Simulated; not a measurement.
Gas-phase electronic energies from the program, PBE0-D4/def2-TZVP geometries. CBS: MP2 limit from def2 TZ/QZ plus the TZ coupled-cluster correction, frozen cores. DFT in def2-TZVPP. Elements past krypton have def2 core potentials. For Br, I outer-core shells are correlated without core-valence functions, which leaves a few kJ/mol of doubt a bond. Scalar relativity is left out up to krypton. One conformer a species, not always the lowest.

`C=C(C)I` + `[OH][Al]([F])[Br]` → `C[O][Al]([F])[Br]` + `C=CI`  (substitution at a C–C bond)

`C=C(C)I`:

Cartesian coordinates in Å:
```
C 1.328 0.376 0.278
C 0.022 0.431 0.078
C -0.862 -0.716 -0.262
I -0.971 2.278 0.236
H 1.924 1.245 0.524
H 1.838 -0.580 0.196
H -1.641 -0.846 0.493
H -1.364 -0.553 -1.219
H -0.274 -1.635 -0.324
```

`[OH][Al]([F])[Br]`:

Cartesian coordinates in Å:
```
O 0.908 -0.956 -0.086
Al -0.451 0.021 0.007
F -1.921 -0.693 -0.035
Br -0.336 2.244 0.183
H 1.801 -0.615 -0.069
```

`C[O][Al]([F])[Br]`:

```xyz
8

C    -1.054   -0.768    0.140
O    -0.419    0.475    0.269
Al    1.087    1.096   -0.061
F     1.389    2.669    0.269
Br    2.712   -0.157   -0.944
H    -0.395   -1.530   -0.291
H    -1.933   -0.668   -0.503
H    -1.387   -1.116    1.122
```

`C=CI`:

Cartesian coordinates in Å:
```
C 0.663 0.355 -0.189
C -0.552 -0.137 -0.043
I -1.078 -1.484 1.450
H 1.486 0.092 0.465
H 0.864 1.056 -0.994
H -1.382 0.118 -0.689
```

Question: Is it downhill or uphill in electronic energy at CCSD(T)/CBS, and by how much? (Estimate.)

Answer: Computed: Uphill: ΔE = +78.9 kJ/mol.

Question: What do these levels give: ωB97X-V, PBE, MP2/def2-TZVPP, MP2/def2-QZVPP, MP2/CBS(def2), CCSD/CBS(def2)? (Best estimate.)

Answer: the program gave: ωB97X-V 70.7, PBE 73.3, MP2/def2-TZVPP 86.1, MP2/def2-QZVPP 87.6, MP2/CBS(def2) 88.9, CCSD/CBS(def2) 76.5 kJ/mol.

Largest T1 diagnostic among the species: 0.010.

The D4 term adds +3.8 kJ/mol with B3LYP and +1.8 kJ/mol with PBE0; it sums over pairs of atoms, weighted by their polarisabilities, and B3LYP, whose exchange is more repulsive, gets the larger term. In def2-TZVPP, CCSD(T) changes the Hartree–Fock value by +17.5 kJ/mol (the triples alone add +2.4 kJ/mol) and MP2 changes it by +27.5 kJ/mol.

B3LYP here is the variant with VWN-RPA as its local correlation; programs differ in this.

Wall-clock times of runs on species here (5 to 9 atoms): PBE0-D4/def2-TZVPP single point (4 runs), 1.2 to 3.1 s each on 2 to 4 threads; CCSD(T)/def2-QZVPP single point, 4.8 s on one NVIDIA H100 GPU, with 2 threads; wB97X-V/def2-TZVPP single point (4 runs), 3.4 to 8 s each on 2 to 4 threads; PBE0-D4/def2-TZVP relaxation (4 runs), 11 to 31 s each on 2 to 4 threads; PBE0-D4/def2-TZVP vibrational analysis (3 runs), 34 s to 2.2 min each on 2 to 4 threads; CCSD(T)/def2-TZVPP single point (4 runs), 2.3 s to 2.9 min each on 2 to 4 threads, plus one NVIDIA H100 GPU for one of the runs. They ran on AMD EPYC 7R13 or Arm Neoverse V1 (where recorded). Some hosts and some GPUs were shared, so the times are rough. The program was a development build.
